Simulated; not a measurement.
The numbers below are computed, except where a source is named.
Excited configurations of Md: one electron is placed in a higher orbital outside [Rn] 5f13 7s1. The ground configuration is [Rn] 5f13 7s2. Code: a radial shooting solver on a logarithmic mesh with Libxc functionals. Model: Dirac Kohn-Sham, PBE, spin-unpolarised, spherical densities, finite nucleus; open shells fill j = l - 1/2 first; Fermi nuclear charge, rms radius 5.89 fm (estimated from 0.836 A^(1/3) + 0.57 fm). Excitation = E - E(ground); binding = E(ion) - E, where the ion is the core of charge +1; n* = 1/sqrt(2 binding) in atomic units, and the quantum defect is n - n*.

outer orbital  excitation (eV)  binding (eV)     n*  eigenvalue (eV)  <r> (bohr)
6d3/2                    3.454         3.360  2.012           -0.745       4.178
6f5/2                    5.893         0.922  3.842           -0.430       17.02
7p1/2                    2.897         3.918  1.864           -1.917       5.113
7d3/2                    5.375         1.439  3.075           -0.714       12.02
7f5/2                    6.172         0.642  4.602           -0.367       28.75

The Delta-SCF ionisation energy is 6.815 eV (NIST Atomic Spectra Database: 6.6 eV, semi-empirical). Self-interaction in the functional shifts the binding energies and quantum defects, so they are the method's values and not measured ones. Spin polarisation and multiplet splitting are left out, so open shells lie too high by an amount that depends on their filling.

Beside tabulated values, note that spin-unpolarised runs miss the spin-polarisation part of the exchange energy of open shells.

Time and hardware: 7 timed runs behind this took 0.23 to 0.32 s of wall time each (median 0.26 s), on one thread (processor not recorded).
